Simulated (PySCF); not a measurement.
Method: ωB97X-D3(BJ)/def2-TZVP // PBE0-D3(BJ)/def2-SVP run with PySCF. Isolated molecules, 0 K electronic values unless said otherwise. One relaxed conformer stands for a flexible species; it need not be the lowest. Excitations are Tamm–Dancoff values on a coarser integration grid. The basis has no diffuse functions, so Rydberg states are missing or too high.

Reference species: [Ga(H)3(pyridine)] (neutral, multiplicity 1).

| Item | Value |
|---|---|
| T1 excitation (TDA) | 4.41 eV |
| HOMO–LUMO gap | 9.78 eV |

Changed species: [Ga(H)3(S(CH3)2)] (adduct with S(CH3)2; the reference has adduct with pyridine).

Q: Give the shifts of the T1 excitation (TDA) and HOMO–LUMO gap.

A: the T1 excitation (TDA) goes up by 1.57 eV, to 5.98 eV; the HOMO–LUMO gap rises by 2.42 eV, to 12.20 eV.
